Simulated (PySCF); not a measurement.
The aim was a calculation of OSn, charge -1, doublet, geometry from GFN2-xTB (such geometries of metal compounds can be far from the true shape) (a state made from the parent by changing its charge; the spin is typed, not shown lowest) (core potentials on Sn) with WB97X/def2-TZVP in PySCF.

Input for PySCF:
```python
from pyscf import gto, scf, dft

mol = gto.Mole()
mol.atom = '''
    Sn   -0.00000000   -0.00000000   -0.26680008
    O     0.00000000    0.00000000    1.66750052
'''
mol.basis = 'def2-tzvp'
mol.ecp = {'Sn': 'def2-tzvp'}
mol.spin = 1
mol.verbose = 3
mol.build()

mf = dft.UKS(mol)
mf.xc = 'wb97x'
mf.kernel()
mf.analyze()
```

The log (banner, timings and long lists left out):

```
Traceback (most recent call last):
  File "input.py", line 12, in <module>
  File "site-packages/pyscf/gto/mole.py", line 2604, in build
  File "site-packages/pyscf/gto/mole.py", line 2392, in nelec
RuntimeError: Electron number 30 and spin 1 are not consistent
Note mol.spin = 2S = Nalpha - Nbeta, not 2S+1
```

### Question
What went wrong, and how is it mended?

### Answer
The charge was left out. The run stops with an error: `RuntimeError: Electron number 30 and spin 1 are not consistent`. Mend: charge=-1.
```diff
 mol.ecp = {'Sn': 'def2-tzvp'}
+mol.charge = -1
 mol.spin = 1
```
The mended run converges to -289.57786 Eh.
